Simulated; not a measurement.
cis-[CoF2(acac)2]- (C₁₀H₁₄CoF₂O₄⁻), relaxed as a singlet with RKS r2SCAN-D4/def2-SVP, starting from the GFN2-xTB geometry. Force threshold 0.03 eV/Å.

The restricted singlet is unstable towards broken spin symmetry in Hartree–Fock (as tested in another run); at r2SCAN-D4/def2-SVP this wasn't settled. Another isomer (singlet) lies 0.07 eV lower at PBE0-D4/def2-TZVP; other spin states weren't run for this one.

Start:

```xyz
31

C     0.0490   -1.5803   -1.5148
C     0.7631   -1.7481   -2.8492
C    -1.2250   -2.1274   -1.3715
C    -1.9512   -2.0111   -0.1808
C    -3.3401   -2.6312   -0.1249
C     2.0369    1.3864    1.3403
C     3.4609    1.7673    1.7192
C     1.1880    2.3949    0.8695
C    -0.1269    2.1343    0.4875
C    -0.9766    3.2925   -0.0177
Co    0.0831   -0.6108    1.1424
F     0.7346   -2.2006    1.6244
F    -0.4082   -0.1694    2.8004
O     0.6760   -0.9348   -0.6351
O    -1.5732   -1.4270    0.8633
O     1.7441    0.1739    1.4748
O    -0.6896    1.0089    0.5084
H     0.1449   -2.2773   -3.5692
H     1.0257   -0.7677   -3.2434
H     1.6865   -2.3007   -2.6864
H    -1.6616   -2.6632   -2.2015
H    -3.6052   -3.1059   -1.0657
H    -4.0662   -1.8565    0.1130
H    -3.3632   -3.3668    0.6761
H     3.6470    2.8272    1.5674
H     3.6258    1.5119    2.7636
H     4.1564    1.1832    1.1198
H     1.5606    3.4068    0.8070
H    -0.4000    4.2109   -0.0840
H    -1.8131    3.4376    0.6635
H    -1.3825    3.0431   -0.9967
```

| step | energy (eV) | largest force component (eV/Å) | SCF passes |
| --- | --- | --- | --- |
| 1 | -61817.4842 | 0.661 | 41 |
| 2 | -61817.5817 | 0.261 | 27 |
| 3 | -61817.6048 | 0.069 | 26 |
| 4 | -61817.6086 | 0.080 | 26 |
| 5 | -61817.6172 | 0.117 | 24 |
| 6 (rejected) | -61817.6149 | 0.609 | 32 |
| 7 | -61817.6274 | 0.078 | 24 |
| 8 | -61817.6362 | 0.151 | 24 |
| 9 | -61817.6363 | 0.345 | 28 |
| 10 | -61817.6422 | 0.226 | 25 |
| 11 | -61817.6483 | 0.030 | 26 |
| 12 | -61817.6496 | 0.026 | 26 |
| 13 | -61817.6502 | 0.010 | 25 |
| 14 | -61817.6505 | 0.006 | 25 |

Force components are those of the run's own axes.

End:

```xyz
31

C     0.0247   -1.7518   -1.7142
C     0.7602   -2.1702   -2.9704
C    -1.1827   -2.3956   -1.3781
C    -1.9682   -2.0167   -0.2709
C    -3.2909   -2.7131   -0.0323
C     2.0456    1.4681    1.2937
C     3.4283    1.7399    1.8466
C     1.1614    2.5475    1.0944
C    -0.1151    2.3930    0.5185
C    -0.9648    3.6210    0.2651
Co    0.0561   -0.3993    0.7449
F     0.6024   -2.0487    1.2018
F    -0.3287    0.1040    2.4261
O     0.5750   -0.8232   -1.0616
O    -1.6910   -1.1204    0.5730
O     1.8130    0.2531    1.0448
O    -0.6426    1.3016    0.1695
H     0.1881   -2.8765   -3.5895
H     1.0100   -1.2749   -3.5616
H     1.7158   -2.6368   -2.6785
H    -1.5515   -3.1902   -2.0312
H    -3.5878   -3.3681   -0.8641
H    -4.0725   -1.9587    0.1478
H    -3.2072   -3.3122    0.8895
H     3.6663    2.8120    1.9006
H     3.4910    1.3028    2.8569
H     4.1766    1.2207    1.2278
H     1.5006    3.5536    1.3528
H    -0.4246    4.5625    0.4418
H    -1.8462    3.5801    0.9266
H    -1.3413    3.5964   -0.7698
```

By distances, no bond broke or formed. The bond that changes most is Co11–O16, from 1.87 to 1.90 Å (atoms count from 1).

The force fell under the threshold at step 12, but the optimiser went on. No frequencies were taken in this run, so the end may be a saddle point.

Run time 62 s (2 threads of AMD EPYC 7R13 on a shared host and a share (18 GiB) of an NVIDIA H100 80GB HBM3), peak host memory 1 GiB.
